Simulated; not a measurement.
Basis-set extrapolation for C₄H₃F₃, SMILES `FC1=CCC1(F)F` (PBE0-D4/def2-TZVP geometry, frozen core). Multiplicity 1, RHF reference.

|  | def2-TZVPP | def2-QZVPP |
| --- | --- | --- |
| HF | -451.660717 | -451.680078 |
| MP2 correlation | -1.368338 | -1.481657 |
| CCSD(T) correlation | -1.442201 | not run |

Energies in hartree. Use E(X) = E(∞) + A·exp(−7.88·√X) for Hartree–Fock and E(X) = E(∞) + B·X^(−2.97) for correlation, with X = 3 and 4, and add CCSD(T) minus MP2 of the smaller set to the MP2 limit.

Q: What is the CCSD(T) energy at the basis-set limit?

A: HF limit: -451.680078 + (-0.019361) × 0.13774 = -451.68274. MP2 limit: -1.481657 + (-0.113319) × 0.74074 = -1.56560. Higher-order term: -1.442201 − (-1.368338) = -0.07386. Total: -453.32220 hartree, 137.6 kcal/mol below CCSD(T)/def2-TZVPP.

Wall times of runs on this molecule (10 atoms): PBE0-D4/def2-TZVPP single point, 3 s; CCSD(T)/def2-TZVPP single point, 5.6 min. They ran on 4 threads of Arm Neoverse V1. The hosts were shared with other jobs. The program was a development build.
